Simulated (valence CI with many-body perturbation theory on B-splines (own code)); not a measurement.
Results of a calculation; reference values are marked as such.
## From CI to CI+MBPT in Ts104+

Method: valence CI with perturbative core correlation (CI+MBPT): three valence electrons over a frozen Dirac-Fock core [Ne], a basis of 11 s, 11 p, 9 d, 7 f, 5 g, 2 h, 1 i functions for each j, with the one-electron correlation potential Σ1 (screened to all orders), the two-electron term Σ2, the three-electron term Σ3, Breit, model QED; selected single and double excitations, second order for the rest (own B-spline code, finite nucleus).

No measured spectrum was set against this ion. As an estimate, large intervals hold to a few tenths of a per cent, small ones and those within an open d or f shell to about a per cent. The start configuration was taken from a lighter ion of the sequence.

Each rung adds one term. CI alone is the Dirac-Coulomb CI over the frozen core; QED comes last and gives the full result, which names the levels. Energies are above (3s^2 3p1/2) J=1/2 on the same rung, in eV.

Levels are named by their leading jj configuration (3d3/2^4 stands for four electrons in 3d with j = 3/2), which in mixed levels can hold well under half, so a name can repeat and another be missing. Letters in brackets count levels of one name in rising energy.

```
                     Level  CI alone
        (3s 3p1/2^2) J=1/2     320.0
        (3s^2 3p3/2) J=3/2    3962.5
(3s 3p1/2 3p3/2) J=3/2 [a]    4220.6
    (3s 3p1/2 3p3/2) J=5/2    4258.4
(3s 3p1/2 3p3/2) J=3/2 [b]    4289.5
    (3s 3p1/2 3p3/2) J=1/2    4309.7
        (3s^2 3d3/2) J=3/2    4398.6
(3s 3p1/2 3d3/2) J=3/2 [a]    4594.8
     (3p1/2^2 3p3/2) J=3/2    4622.2
    (3s 3p1/2 3d3/2) J=5/2    4642.8
    (3s 3p1/2 3d3/2) J=1/2    4696.7
(3s 3p1/2 3d3/2) J=3/2 [b]    4718.9
     (3p1/2^2 3d3/2) J=3/2    4992.4
        (3s^2 3d5/2) J=5/2    5055.7
(3s 3p1/2 3d5/2) J=5/2 [a]    5318.6
    (3s 3p1/2 3d5/2) J=7/2    5353.6
```

Q: What do these energies become with core correlation, Breit and QED?

A: (3s 3p1/2^2) J=1/2 326.6 (+6.59); (3s^2 3p3/2) J=3/2 3919.6 (-42.91); (3s 3p1/2 3p3/2) J=3/2 [a] 4183.2 (-37.34); (3s 3p1/2 3p3/2) J=5/2 4216.6 (-41.82); (3s 3p1/2 3p3/2) J=3/2 [b] 4247.6 (-41.98); (3s 3p1/2 3p3/2) J=1/2 4271.2 (-38.43); (3s^2 3d3/2) J=3/2 4348.1 (-50.46); (3s 3p1/2 3d3/2) J=3/2 [a] 4552.5 (-42.33); (3p1/2^2 3p3/2) J=3/2 4583.5 (-38.63); (3s 3p1/2 3d3/2) J=5/2 4592.4 (-50.39); (3s 3p1/2 3d3/2) J=1/2 4650.8 (-45.95); (3s 3p1/2 3d3/2) J=3/2 [b] 4673.7 (-45.20); (3p1/2^2 3d3/2) J=3/2 4952.9 (-39.43); (3s^2 3d5/2) J=5/2 4993.9 (-61.84); (3s 3p1/2 3d5/2) J=5/2 [a] 5263.0 (-55.65); (3s 3p1/2 3d5/2) J=7/2 5292.3 (-61.32).

Q: How does the ionisation energy move along the ladder, and which term matters most?

A: CI alone 22311, + Σ1 22313, + Σ2 22314, + Σ3 22314, + Breit 22248, + QED 22239 eV. The largest step is Breit, -65 eV.

Timing: the calculation behind this took 1.8 min on one thread of Intel Xeon at 2.8 GHz (Skylake/Cascade Lake). The host was shared, so the time is rough.
